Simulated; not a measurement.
Reactions of C₇H₁₅NO (`CN(C)C(=O)C(C)(C)C`).

Computed with an electronic-structure code on PBE0-D4/def2-TZVP structures; ΔE is electronic, products minus reactants. CCSD(T)/CBS is the MP2 limit (def2-TZVPP, def2-QZVPP) plus CCSD(T) − MP2 in def2-TZVPP, frozen cores. This one scheme is used for every species, atoms too. Functionals use def2-TZVPP. Open shells (•) are unrestricted, without spin–orbit coupling. Spin–orbit coupling would lower the free atoms: a little for C, O. def2 core potentials past Kr. For Cd outer-core shells are correlated without core-valence functions, so the limit isn't a true one: a few kJ/mol of doubt a bond, and 10 to 20 or more in all where bonds break to atoms. One conformer a species, not always the lowest.

| reaction | CCSD(T)/CBS(def2) (kJ/mol) |
| --- | --- |
| `CN(C)C(=O)C(C)(C)C` + H₂ → `CN(C)C=O` + `CC(C)C` | -63 |
| `CN(C)C(=O)C(C)(C)C` + `[CH3][Cd][OH]` → `[CH3][Cd][O]C(C)(C)C` + `CN(C)C=O` | 16 |
| `CN(C)C(=O)C(C)(C)C` + CH₄ → dimethylacetamide + `CC(C)C` | ? |
| `CN(C)C(=O)C(C)(C)C` → `CN(C)C=O` + isobutene | ? |
| `CN(C)C(=O)C(C)(C)C` + `CC(=O)C(C)C` → `CC(C)C(=O)CC(=O)C(C)(C)C` + dimethylamine | 35 |
| `CN(C)C(=O)C(C)(C)C` + H₂O → `CC(C)(C)C(=O)O` + dimethylamine | -2 |
| `CN(C)C(=O)C(C)(C)C` → 7 C• + 15 H• + N• + O• | 9723 |
| `CN(C)C(=O)C(C)(C)C` + H₂S → `CC(C)(C)S` + `CN(C)C=O` | -6 |

Question: Fill in the missing values. (Best estimate.)

Answer: Computed: `CN(C)C(=O)C(C)(C)C` + CH₄ → dimethylacetamide + `CC(C)C`: -8.3 kJ/mol; `CN(C)C(=O)C(C)(C)C` → `CN(C)C=O` + isobutene: +84.7 kJ/mol.

Largest T1 diagnostic: 0.014, for `[CH3][Cd][OH]`.

Wall-clock times of runs on species here (2 to 30 atoms): PBE0-D4/def2-TZVPP single point (16 runs), 0.05 to 13 s each on 2 to 11 threads, plus one NVIDIA H100 GPU for 6 of the runs; PBE0-D4/def2-TZVP vibrational analysis (11 runs), 0.15 s to 5.4 min each on 2 to 4 threads, plus one NVIDIA H100 GPU for one of the runs. They ran on various AMD EPYC, Arm Neoverse and Intel Xeon processors (where recorded). Some hosts and some GPUs were shared with other jobs. The program was a development build.
